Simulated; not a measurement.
## Relative stability

Two relaxed structures of C₂H₄OSi, closed shell (PBE0-D4/def2-TZVP; forces vanish, vibrations not checked).

A:

```
atom    x (Å)    y (Å)    z (Å)
  C1  -0.1684   1.6206  -0.1422
  C2   0.0041   0.3278   0.0462
  O3   0.5904  -0.3592   1.1191
 Si4   0.0545  -1.4441  -0.0610
  H5  -0.6481   1.9741  -1.0442
  H6   0.1636   2.3439   0.5946
  H7   1.0998  -2.1665  -0.8145
  H8  -1.0959  -2.2966   0.3021
```

B:

```tsv
atom	x (Å)	y (Å)	z (Å)
C1	-0.3084	1.6100	-0.3157
C2	0.1050	0.5847	0.1482
O3	0.5601	-0.5081	0.6644
Si4	0.2567	-2.0145	-0.0192
H5	-0.6704	2.5233	-0.7196
H6	0.9505	-2.9627	0.8757
H7	0.8120	-2.0451	-1.3918
H8	-1.2053	-2.2500	-0.0448
```

Computed with an electronic-structure code (basis: def2-TZVPP); correlated methods freeze the cores. B3LYP uses VWN-RPA correlation.

**Question.** Which structure is lower at CCSD(T), and by how much? (Judge from chemistry; the value comes from the calculation.)

**Answer.** By the calculation: A, by 0.208 eV (electronic energy, against the other). By their contacts, A is C₂H₄OSi (C=C1O[SiH2]1) and B is C₂H₄OSi (C#CO[SiH3]).

**Question.** Do the other methods give the same order? (Judge from chemistry; the calculation decides.)

**Answer.** Computed: Not all: HF gives the other order.

```tsv
method	E(B) − E(A) (eV)
PBE-D4	0.515
r2SCAN-D4	0.439
PBE0-D4	0.417
B3LYP-D4	0.225
wB97M-V	0.279
HF	-0.209
MP2	0.178
CCSD	0.142
CCSD(T)	0.208
```

The T1 diagnostic stays at or below 0.016.

For scale, one of the runs: CCSD(T)/def2-TZVPP, 191 basis functions, launched by `dft run in.yaml --threads 2 --pin off --events-out ev --progress --plain --max-ram 4352MiB`. The run took 39 s on 2 CPU threads of an Intel Xeon Platinum 8259CL (shared host), with 2.1 GiB of host memory at its peak.
